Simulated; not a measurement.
`F[SiH2]C#C[SiH2]Cl` + `SS` → `SS[SiH2]Cl` + `C#C[SiH2]F`  (ligand exchange at the Si–C bond)

Gas-phase electronic energies from the program, PBE0-D4/def2-TZVP geometries. CCSD(T)/CBS adds triple-zeta CCSD(T) − MP2 to the extrapolated MP2 energy (def2 sets, frozen cores). This one scheme is used for every species. Functionals use def2-TZVPP. Each species was taken in one conformer, which may not be the lowest.

```json
{"level": "LDA (SPW92)", "ΔE (eV)": "-0.34"}
{"level": "BLYP-D4", "ΔE (eV)": "-0.29"}
{"level": "r2SCAN0-D4", "ΔE (eV)": "-0.30"}
{"level": "BHLYP-D4", "ΔE (eV)": "-0.28"}
{"level": "PBE-QIDH", "ΔE (eV)": "-0.29"}
{"level": "r2SCAN0", "ΔE (eV)": "-0.29"}
{"level": "SCS-MP2/def2-TZVPP", "ΔE (eV)": "-0.24"}
{"level": "SCS-MP2/def2-QZVPP", "ΔE (eV)": "-0.26"}
```

Task: What does CCSD(T)/CBS give? (An estimate is asked.)

Result: the program gave: -0.30 eV. The listed levels differ from it by -0.04, 0.01, 0.00, 0.02, 0.01, 0.01, 0.06, 0.04 eV.

Largest T1 diagnostic among the species: 0.012.

The D4 term adds −0.07 eV with B3LYP and −0.04 eV with PBE0; it sums over pairs of atoms, weighted by their polarisabilities, and B3LYP, whose exchange is more repulsive, gets the larger term. Leaving LDA and LC-ωPBE aside and taking each functional with its dispersion term where it has one, the values, not all of them listed here, spread over 0.09 eV, from revPBE-D4 to B2PLYP. LDA lies −0.06 eV from PBE without D4. At CCSD(T), def2-SVP lies +0.07 eV from the extrapolated value and def2-TZVPP +0.05 eV.

B3LYP here is the variant with VWN-RPA as its local correlation; programs differ in this.

CCSD(T)/CBS has its own doubt, a few kJ/mol and more with outer-core shells, so smaller differences from it don't rank the levels.

Wall times of runs on species here (4 to 10 atoms): revPBE-D4/def2-TZVPP single point (4 runs), 0.55 to 2.8 s each; PBE0-D4/def2-TZVP vibrational analysis (4 runs), 11 s to 4.4 min each. They ran on 2 to 4 threads of various Arm Neoverse and Intel Xeon processors (where recorded). Some hosts were shared with other jobs. The program was a development build.
